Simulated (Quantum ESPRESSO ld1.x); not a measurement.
The numbers below are computed, except where a source is named.
The aim is neutral americium in [Rn] 5f7 7s2. What will ld1.x (Quantum ESPRESSO 7.5) do with this input?

```
 &input
    zed=95.0,
    iswitch=1,
    rel=1,
    lsd=1,
    dft='PW',
    config='[Rn] 5f7 7s2 7s2',
    verbosity='high',
    prefix='ld1',
    max_out_wfc=37,
    file_charge='ld1.rho',
 /
```

Answer. Refused. The program stops in occ_spin with "wrong occupations": a shell may stand twice only as spin up and down (lsd = 1) or as its two j (rel = 2, l > 0), within their capacities.

Output (excerpt):

```
     Program LD1 v.7.5 starts

 %%%%%%%%%%%%%%%%%%%%%%%%%%%%%%%%%%%%%%%%%%%%%%%%%%%%%%%%%%%%%%%%%%%%%%%%%%%%%%
     Error in routine occ_spin (1):
     wrong occupations
 %%%%%%%%%%%%%%%%%%%%%%%%%%%%%%%%%%%%%%%%%%%%%%%%%%%%%%%%%%%%%%%%%%%%%%%%%%%%%%

     stopping ...
```

Run on one thread of a shared host, so times are rough (Intel(R) Xeon(R) Processor @ 2.60GHz): 0.23 s of CPU time, 0.99 s wall, peak memory 26 MiB.
